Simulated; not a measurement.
Results of a calculation; reference values are marked as such.
Species: the silver ion Ag2+. Configuration: [Ar] 3d10 4s1 4p6 4d9 5s1 (not the ground configuration).

Code: a radial shooting solver on a logarithmic mesh with Libxc functionals. Model: Dirac Kohn-Sham, PBEsol, spin-unpolarised, spherical densities, point nucleus; open shells fill j = l - 1/2 first.

Energy parts (eV):
total: -144491.789
kinetic: 151200.294
electron-nucleus: -349174.031
Hartree: 57446.996
exchange-correlation: -3965.048

Orbitals (lengths in bohr, moments of r in powers of bohr; r(max) is where P^2 peaks):
1s1/2: occ. 2; eigenvalue (eV) -25334.61; <r^4> 4.456e-06; <r> 0.03112; r(max) 0.02016
2s1/2: occ. 2; eigenvalue (eV) -3756.703; <r^4> 0.0007911; <r> 0.1346; r(max) 0.1141
2p1/2: occ. 2; eigenvalue (eV) -3493.938; <r^4> 0.0005151; <r> 0.1141; r(max) 0.08820
2p3/2: occ. 4; eigenvalue (eV) -3318.734; <r^4> 0.0005938; <r> 0.1192; r(max) 0.09245
3s1/2: occ. 2; eigenvalue (eV) -714.5027; <r^4> 0.03706; <r> 0.3684; r(max) 0.3329
3p1/2: occ. 2; eigenvalue (eV) -609.9615; <r^4> 0.03668; <r> 0.3601; r(max) 0.3193
3p3/2: occ. 4; eigenvalue (eV) -579.0233; <r^4> 0.04108; <r> 0.3710; r(max) 0.3292
3d3/2: occ. 4; eigenvalue (eV) -393.7711; <r^4> 0.03715; <r> 0.3436; r(max) 0.2720
3d5/2: occ. 6; eigenvalue (eV) -387.5371; <r^4> 0.03851; <r> 0.3471; r(max) 0.2749
4s1/2: occ. 1; eigenvalue (eV) -124.4218; <r^4> 1.272; <r> 0.9024; r(max) 0.8189
4p1/2: occ. 2; eigenvalue (eV) -91.0918; <r^4> 1.749; <r> 0.9626; r(max) 0.8539
4p3/2: occ. 4; eigenvalue (eV) -85.7819; <r^4> 1.975; <r> 0.9918; r(max) 0.8783
4d3/2: occ. 4; eigenvalue (eV) -34.5729; <r^4> 6.140; <r> 1.241; r(max) 0.9987
4d5/2: occ. 5; eigenvalue (eV) -33.8917; <r^4> 6.437; <r> 1.256; r(max) 1.009
5s1/2: occ. 1; eigenvalue (eV) -22.7491; <r^4> 65.79; <r> 2.426; r(max) 2.136

The highest occupied level is 5s1/2 at -22.749 eV. The density falls to 0.001 e/bohr^3 at r = 3.65 bohr. Summed over all electrons, <r^2> = 33.67 bohr^2, which gives a Langevin (diamagnetic) susceptibility term of -26.7 x 10^-6 cm^3/mol.

Run time: the calculation behind this took 0.15 s (wall time) on one thread (processor not recorded).
